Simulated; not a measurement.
All-electron atom: Xe V in [Kr] 4d10 5s2 5p2 (the NIST ground configuration).

All-electron calculation, scalar-relativistic Kohn-Sham, LDA (Slater exchange, Perdew-Wang correlation), spin-polarised, spherical densities, finite nucleus; open shells are filled with parallel spins first (spin-orbit coupling, left out, can overturn this in heavy ions); Fermi nuclear charge, rms radius 4.7859 fm. Program: a radial shooting solver on a logarithmic mesh with Libxc functionals.

Energy parts (hartree):
total: -7437.11781
kinetic: 7818.66464
electron-nucleus: -17919.92930
Hartree: 2843.24810
exchange-correlation: -179.10124

Orbitals (lengths in bohr, moments of r in powers of bohr; r(90%) holds 90 % of the orbital's charge):
| orbital | occ. | eigenvalue (hartree) | <r> | r(90%) |
|---|---|---|---|---|
| 1s up | 1 | -1263.481 | 0.02668 | 0.0480 |
| 1s down | 1 | -1263.477 | 0.02668 | 0.0480 |
| 2s up | 1 | -198.1579 | 0.1147 | 0.177 |
| 2s down | 1 | -198.1555 | 0.1147 | 0.177 |
| 2p up | 3 | -178.0964 | 0.1003 | 0.163 |
| 2p down | 3 | -178.0929 | 0.1003 | 0.163 |
| 3s up | 1 | -41.90197 | 0.3068 | 0.451 |
| 3s down | 1 | -41.89812 | 0.3068 | 0.451 |
| 3p up | 3 | -35.42007 | 0.3047 | 0.457 |
| 3p down | 3 | -35.41589 | 0.3047 | 0.457 |
| 3d up | 5 | -25.77644 | 0.2810 | 0.441 |
| 3d down | 5 | -25.77251 | 0.2810 | 0.441 |
| 4s up | 1 | -8.96715 | 0.7163 | 1.03 |
| 4s down | 1 | -8.95884 | 0.7160 | 1.03 |
| 4p up | 3 | -6.90855 | 0.7640 | 1.12 |
| 4p down | 3 | -6.89924 | 0.7634 | 1.11 |
| 4d up | 5 | -3.90311 | 0.8719 | 1.32 |
| 4d down | 5 | -3.88908 | 0.8687 | 1.32 |
| 4f up | 0 | -1.01318 | 1.616 | 2.75 |
| 4f down | 0 | -0.96972 | 1.592 | 2.74 |
| 5s up | 1 | -2.31164 | 1.706 | 2.43 |
| 5s down | 1 | -2.24754 | 1.702 | 2.43 |
| 5p up | 2 | -1.79811 | 1.930 | 2.76 |
| 5p down | 0 | -1.73151 | 1.936 | 2.78 |
| 5d up | 0 | -1.11465 | 2.491 | 3.60 |
| 5d down | 0 | -1.05881 | 2.548 | 3.70 |
| 6s up | 0 | -0.95238 | 3.422 | 4.79 |
| 6s down | 0 | -0.92731 | 3.488 | 4.88 |
| 6p up | 0 | -0.77865 | 3.883 | 5.46 |
| 6p down | 0 | -0.76048 | 3.959 | 5.56 |

The highest occupied level is 5p up at -48.929 eV. The spin density at the nucleus is -2.350 e/bohr^3 (1s -0.418, 2s 0.086, 3s -0.005, 4s -0.101, 5s -1.912). Spin moment in Bohr magnetons: 2.

Run time: the run behind this needed 0.2 s of wall time on one thread (processor not recorded).
